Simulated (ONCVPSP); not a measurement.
# Cutoff test, antimony, ONCV

- Element: antimony
- Generator: ONCVPSP 4.0.1
- Type: optimised norm-conserving Vanderbilt (ONCV)
- Functional: LDA (Perdew-Zunger)
- Relativity: scalar-relativistic
- Frozen core: [Kr] 4d10
- Valence charge: 5
- Reference configuration: 5s2 5p1.5 (charge +1.5)
- Partial waves: 5s: rc 1.65 bohr, ncon 4, nbas 9, qcut 4.9 1/bohr, 3 projectors, debl 1 Ha; 5p: rc 2.30 bohr, ncon 4, nbas 8, qcut 3.8 1/bohr, 2 projectors, debl 3.6 Ha
- Local potential: polynomial inside 1.65 bohr (lpopt 3, dvloc0 0 Ha)
- Core correction: Teter function, fcfact 2.5, rcfact 1.2

For each optimised wave give the share of its norm inside rc, the residual kinetic energy above qcut (Ha) and the cutoffs (Ha) for errors of 10, 1, 0.1 and 0.01 mHa per electron.

| wave | norm inside rc | residual KE | 10 mHa | 1 mHa | 0.1 mHa | 0.01 mHa |
| --- | --- | --- | --- | --- | --- | --- |
| 5s | 0.256 | 5.7e-04 | 5.0 | 7.6 | 76.7 | 94.4 |
| s projector 2 | 0.100 | 5.7e-05 | 5.8 | 7.9 | 9.9 | 97.2 |
| s projector 3 | 0.074 | 4.8e-05 | 6.8 | 9.1 | 11.3 | 20.9 |
| 5p | 0.429 | 3.7e-04 | 2.5 | 6.3 | 16.3 | 36.4 |
| p projector 2 | 0.101 | 2.3e-02 | 8.1 | 25.4 | 46.9 | 52.9 |

The occupied waves need 7.6 Ha and 77 Ha for 1 and 0.1 mHa. The cutoffs count occupied waves only; projector 2 of the p channel, the hardest unoccupied one, needs 25 Ha at the loose tolerance. Note: ghosts flagged at negative energy: s at -162.9 eV; GHOST(+) flagged for p at 136.3 eV. A true bound ghost makes a file unfit for plane-wave use. 1 of 4 tests not solved or not reliable.

The ONCVPSP run behind this needed 3.9 s on one thread (processor not recorded).
